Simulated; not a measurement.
Reactions of CH6N2OSi (`C=N[SiH](N)O`).

Calculated with an electronic-structure code (gas phase, PBE0-D4/def2-TZVP geometries, no zero-point term in ΔE). CBS: MP2 limit from def2 TZ/QZ plus the TZ coupled-cluster correction, frozen cores. This one scheme is used for every species, atoms too. Functionals use def2-TZVPP. Open shells (•) are unrestricted, without spin–orbit coupling. Spin–orbit coupling would lower the free atoms: a little for C, O, Si. For Br, Ga outer-core shells are correlated without core-valence functions, so the limit isn't a true one: a few kJ/mol of doubt a bond, and 10 to 20 or more in all where bonds break to atoms. Scalar relativity is left out up to krypton. Each species was taken in one conformer, which may not be the lowest.

```
                                             reaction  PBE0-D4 (eV)
`C=N[SiH](N)O` + `[GaH3]` → `C=N[SiH](O)[GaH2]` + NH₃          0.58
                   `C=N[SiH](N)O` → `C=NO` + `N[SiH]`          4.92
       `C=N[SiH](N)O` + CH₃OH → `CO[SiH](N)O` + `C=N`         -0.62
             `C=N[SiH](N)O` + H₂ → `C=N[SiH2]N` + H₂O          0.92
         `C=N[SiH](N)O` + HBr → `C=N[SiH](O)Br` + NH₃         -0.44
    `C=N[SiH](N)O` + SiH₄ → `C=N[SiH](N)[SiH3]` + H₂O          1.08
          `C=N[SiH](N)O` + H–F → `C=N[SiH](O)F` + NH₃         -0.90
          `C=N[SiH](N)O` + H–F → `N[SiH](O)F` + `C=N`         -1.09
         `C=N[SiH](N)O` → C• + 6 H• + 2 N• + O• + Si•         43.13
         `C=N[SiH](N)O` + HBr → `N[SiH](O)Br` + `C=N`         -0.61
```

**Question.** Give the CCSD(T)/CBS values in the same order. (An estimate is asked.)

**Answer.** Computed: 0.66, 5.07, -0.67, 0.97, -0.41, 1.23, -0.92, -1.13, 43.43, -0.59 eV.

Largest T1 diagnostic: 0.015, for `N[SiH]`.

Wall times of runs on species here (2 to 13 atoms): PBE0-D4/def2-TZVPP single point (20 runs), 0.05 to 7 s each on 2 to 4 threads; PBE0-D4/def2-TZVP vibrational analysis (17 runs), 0.15 s to 5.1 min each on 2 to 4 threads, plus one NVIDIA H100 GPU for one of the runs. They ran on various AMD EPYC, Arm Neoverse and Intel Xeon processors (where recorded). Some hosts and some GPUs were shared, and the program was a development build.
